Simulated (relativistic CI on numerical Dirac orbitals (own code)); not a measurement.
## One change at a time: Es XXXVI

Base calculation: Dirac-Coulomb-Breit CI, orbitals from a KLI potential per configuration, model QED, unscaled Slater integrals.

CI space (outside the closed core [Kr] 4d10): 4f14 5s2 5p2, 4f14 5s 5p3, 4f14 5s2 5p 5d, 4f14 5p4, 4f14 5s2 5d2, 4f14 5s 5p2 5d, 4f14 5s2 5p 5f, 4f14 5s2 5p 5g, 4f14 5s 5p2 5f, 4f14 5p2 5d2, 4f14 5s2 5f2, 4f12 5s2 5p4, 4f13 5s2 5p3, 4f14 5p3 5d, 4f14 5s 5p 5d2, 4f14 5s 5p2 5g, 4f14 5s2 5d 5f, 4f13 5s 5p4, 4f14 5s2 5p 6s, 4f14 5s2 5d 6s, 4f14 5s2 5g2, 4f14 5p2 5f2, 4f14 5s2 5p 6p, 4f14 5p3 5f, 4f14 5s2 5d 5g, 4f14 5s 5p 5d 5f, 4f13 5s 5p3 5d, 4f14 5p3 6s, 4f13 5s2 5p 5d2, 4f13 5s2 5p2 5d, 4f14 5s 5p 5d 6s, 4f14 5s2 5f 6s, 4f14 5s 5p2 6s, 4f14 5s2 5p 6d, 4f14 5p2 5g2, 4f14 5s2 6s2. Levels of other configurations are missing.

Variants: (1) one mean potential for all configurations. Shifts of the energy above 4f14 5s2 5p2 3P_0, in eV, for the lowest level and the first level of each name with at least 55 % of one term (blank where a level changes its place among those of its configuration and J or its character, or is not in the variant):

| Level | Base | Δ(1) |
| --- | --- | --- |
| 4f14 5s2 5p2 3P_0 | 0.000 | 0.000 |
| 4f14 5s2 5p2 3P_1 | 111.847 | -0.017 |
| 4f14 5s2 5p2 1D_2 | 114.897 | -0.017 |
| 4f14 5s2 5p2 3P_2 | 229.160 | -0.035 |
| 4f14 5s2 5p2 1S_0 | 235.863 | -0.036 |
| 4f14 5s2 5p 5d 3F°_2 | 239.066 | -0.102 |
| 4f14 5s 5p3 3D°_3 | 309.263 | -0.054 |
| 4f14 5s 5p3 3P°_0 | 313.106 | -0.055 |
| 4f14 5s 5p3 1D°_2 | 320.172 | -0.056 |
| 4f14 5s2 5p 5d 3P°_0 | 363.375 | -0.097 |
| 4f14 5s2 5p 5d 3P°_1 | 363.432 | -0.097 |
| 4f14 5s2 5p 5d 3F°_4 | 375.546 | -0.099 |
| 4f14 5s2 5p 5d 3D°_3 | 389.284 | -0.097 |
| 4f14 5s2 5p 5d 1P°_1 | 390.978 | -0.096 |
| 4f14 5p4 3P_2 | 401.642 | -0.097 |
| 4f14 5p4 1S_0 | 407.150 | -0.096 |
| 4f14 5s2 5p 5f 3G_3 | 417.953 | -0.191 |
| 4f13 5s2 5p3 3D_1 | 422.671 | +1.194 |
| 4f14 5s 5p2 5d 5D_0 | 426.181 | -0.132 |
| 4f14 5s 5p2 5d 3G_5 | 453.552 | -0.127 |

At this charge energies of transitions that change n are usually good to better than 1 %, and those within a shell (Δn = 0) to a few per cent.

Ionisation energy from the two ground configurations alone: base 1321.09 eV. The NIST ASD value (theoretical) is 1310 eV.

LS names give the leading component of a level, which can be under half, so a name can repeat, a term be missing and a line seem to break the LS rules.

Of two timed runs behind this, the shorter needed 2.6 s of wall time and the longer 4.2 s, on one thread (processor not recorded).
